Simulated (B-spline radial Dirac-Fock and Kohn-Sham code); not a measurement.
## X-ray scattering factor of Fm⁹⁷⁺

System: Fm⁹⁷⁺, [He] 2s1.

The run's input, task.json:

```json
{"items": [{
  "Z": 100,
  "q": 97,
  "cfg": [[1, 0, 2], [2, 0, 1]],
  "A": 257,
  "rrms": 5.8852,
  "do": ["scatter"],
  "s": [0.0, 0.08, 0.1, 0.12, 0.15, 0.18, 0.22, 0.26, 0.32, 0.38, 0.47, 0.57, 0.69, 0.83, 1.01, 1.22, 1.48, 1.8, 2.18, 2.64, 3.2, 3.89, 4.71],
  "pz": [0, 0.1, 0.2, 0.3, 0.4, 0.5, 0.6, 0.8, 1.0, 1.2, 1.4, 1.6, 1.8, 2.0, 2.5, 3.0, 4.0, 5.0, 7.0, 10.0, 15.0, 20.0, 30.0, 40.0, 60.0, 100.0],
  "hv_scatter": [2000, 5000, 8047.8, 17479.3, 30000, 100000, 200000, 500000]
}]}
```

Launch: `python xray_run.py task.json out`

Method: relativistic Hartree-Fock (Dirac-Fock) wave functions, averaged over the configuration. Computed with a radial finite-basis atomic code. f₀ is the Fourier transform of the spherical electron density, S the Waller-Hartree incoherent function, and s = sin θ/λ. The electron scattering factor follows from the Mott-Bethe formula f_e = 0.023934 Å⁻¹·(Z − f₀)/s².

| s (Å⁻¹) | f₀ | S | f_e (Å) |
| --- | --- | --- | --- |
| 0 | 3.000 | 0.000 | – |
| 0.08 | 3.000 | 0.000 | 362.750 |
| 0.1 | 3.000 | 0.000 | 232.160 |
| 0.12 | 3.000 | 0.001 | 161.223 |
| 0.15 | 2.999 | 0.001 | 103.183 |
| 0.18 | 2.999 | 0.002 | 71.655 |
| 0.22 | 2.999 | 0.002 | 47.967 |
| 0.26 | 2.998 | 0.003 | 34.344 |
| 0.32 | 2.998 | 0.005 | 22.672 |
| 0.38 | 2.997 | 0.007 | 16.078 |
| 0.47 | 2.995 | 0.010 | 10.510 |
| 0.57 | 2.992 | 0.015 | 7.146 |
| 0.69 | 2.989 | 0.022 | 4.877 |
| 0.83 | 2.984 | 0.032 | 3.371 |
| 1.01 | 2.976 | 0.047 | 2.276 |
| 1.22 | 2.966 | 0.067 | 1.560 |
| 1.48 | 2.950 | 0.098 | 1.060 |
| 1.8 | 2.927 | 0.142 | 0.717 |
| 2.18 | 2.894 | 0.203 | 0.489 |
| 2.64 | 2.848 | 0.286 | 0.334 |
| 3.2 | 2.783 | 0.398 | 0.227 |
| 3.89 | 2.693 | 0.542 | 0.154 |
| 4.71 | 2.577 | 0.713 | 0.105 |

f₀ starts at the number of electrons, 3. The sum of ⟨r²⟩ over the electrons is 0.003161 bohr². For an ion f_e diverges as s goes to zero, because of the net charge.
